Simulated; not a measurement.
Species: InH3S, charge 0, singlet. InH3S (SMILES [SH][InH2]).
B3LYP-D3(BJ)/def2-TZVP minimum from the program:
```xyz
5

In    -0.3162    -0.4676     0.1493
H      0.4762    -1.6072     1.1586
H     -1.9068    -0.4817    -0.4988
S      1.0510     1.4355    -0.4253
H      0.1066     2.0319    -1.1723
```

Total energies in hartree. Open shells are spin-unrestricted; no spin-orbit coupling. Correlated methods leave the cores frozen (noble-gas shells, and filled d and f shells in the p block). Past Kr the def2 sets carry scalar-relativistic core potentials. Where a partner has so few electrons that a lower coupled-cluster level is exact, that level stands in. Spin-orbit terms, left out, reach several kcal/mol for Br and I, and more for heavier atoms.

| species | HF/def2-TZVPP | CCSD(T)/def2-TZVPP | HF/def2-QZVPP | CCSD(T)/def2-QZVPP | CCSDT(Q)/def2-TZVPP |
|---|---|---|---|---|---|
| 1: InH3S (SMILES [SH][InH2]) | -588.51436 | -588.81546 | -588.52716 | -588.84783 | -588.81701 |
| 2: In (doublet) | -189.21003 | -189.25218 | -189.21066 | -189.25402 | -189.25243 |
| 3: H (doublet) | -0.49981 | -0.49981 | -0.49998 | -0.49998 | -0.49981 |
| 4: S (triplet) | -397.50200 | -397.64674 | -397.51300 | -397.66869 | -397.64766 |

Problem. Work out the atomisation energy (electronic, to ground-state atoms) in kcal/mol: take Hartree-Fock from def2-QZVPP, extrapolate the CCSD(T) correlation energy as X^-3 (X = 3, 4), and add CCSDT(Q) - CCSD(T) in def2-TZVPP. 1 hartree = 627.51 kcal/mol.

Solution. 
Species 1: correlation (64·(-0.32067) - 27·(-0.30110))/37 = -0.33495; step -0.00155; E1 = -588.52716 + (-0.33495) + (-0.00155) = -588.86366
Species 2: correlation (64·(-0.04336) - 27·(-0.04215))/37 = -0.04424; step -0.00025; E2 = -189.21066 + (-0.04424) + (-0.00025) = -189.25515
Species 3: correlation (64·(0.00000) - 27·(0.00000))/37 = 0.00000; step +0.00000; E3 = -0.49998 + (0.00000) + (+0.00000) = -0.49998
Species 4: correlation (64·(-0.15569) - 27·(-0.14474))/37 = -0.16368; step -0.00092; E4 = -397.51300 + (-0.16368) + (-0.00092) = -397.67760
-1·E1 +1·E2 +3·E3 +1·E4 = 0.43097 hartree = 270.4 kcal/mol.
